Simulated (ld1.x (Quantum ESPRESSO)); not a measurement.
# Pseudopotential generation for radium (Ra): TM, PBE, scalar-relativistic.

Input for ld1.x (Quantum ESPRESSO) 7.5:

```
&input
   title='Ra', zed=88., rel=1, dft='PBE', iswitch=3,
   config='[Rn] 6d0 7s1.5 7p0',
   nld=3, rlderiv=3.15, eminld=-5.0, emaxld=5.0, deld=0.02
 /
 &inputp
   pseudotype=2, tm=.true., lloc=0,
   nlcc=.true., new_core_ps=.true., rcore=1.45,
   file_pseudopw='Ra.UPF', file_wfcaegen='ae.wfc', file_wfcncgen='nc.wfc', file_beta='beta', file_chi='chi'
 /
3
6P  2  1   6.00   0.00  1.85  1.85  0.0
6D  3  2   0.00   0.00  2.90  2.90  0.0
6S  1  0   2.00   0.00  2.20  2.20  0.0
 &test
   configts(1)='6s2 6p6 6d0 7s1.5 7p0'
 /
```

Command:

```bash
ld1.x < Ra.in > Ra.out
```

The program printed (shortened: banner, matrices, multipoles, cross overlaps and the repeated all-electron block are left out):

```
[... start of the log left out ...]
     s(7P/7P) =  1.000000  <r> =   6.1659  <r2> =   42.7431  r(max) =   5.3263

     ------------------------ End of All-electron run ------------------------

     --------------------- Generating NC pseudopotential ---------------------

      Generating local pot.: lloc=0, matching radius rcloc =   2.2000

      Computing core charge for nlcc:

       r > 1.45 : true rho core
      Core charge pseudized with two Bessel functions
      Integrated core pseudo-charge :  21.35

      Wfc   6P  rcut= 1.864  Using Troullier-Martins method

      Wfc   6D  rcut= 2.923  Using Troullier-Martins method

       Warning: n=2, l=0 expected 1 nodes, found 0
       Setting wfc to zero for this iteration
       (This warning will only be printed once per wavefunction)

     ------------------- End of pseudopotential generation -------------------

     Computing logarithmic derivative in   3.13125

       Warning: n=2, l=1 expected 0 nodes, found 1
       Setting wfc to zero for this iteration
       (This warning will only be printed once per wavefunction)

 %%%%%%%%%%%%%%%%%%%%%%%%%%%%%%%%%%%%%%%%%%%%%%%%%%%%%%%%%%%%%%%%%%%%%%%%%%%%%%
     Error in routine run_pseudo (1):
     Errors in PS-KS equation
 %%%%%%%%%%%%%%%%%%%%%%%%%%%%%%%%%%%%%%%%%%%%%%%%%%%%%%%%%%%%%%%%%%%%%%%%%%%%%%

     stopping ...
```

The run stopped because the pseudo-atom solver did not find the valence states with the expected number of nodes, which is the usual sign of a ghost state.

The run took about 0.43 s on one core of a shared server CPU.
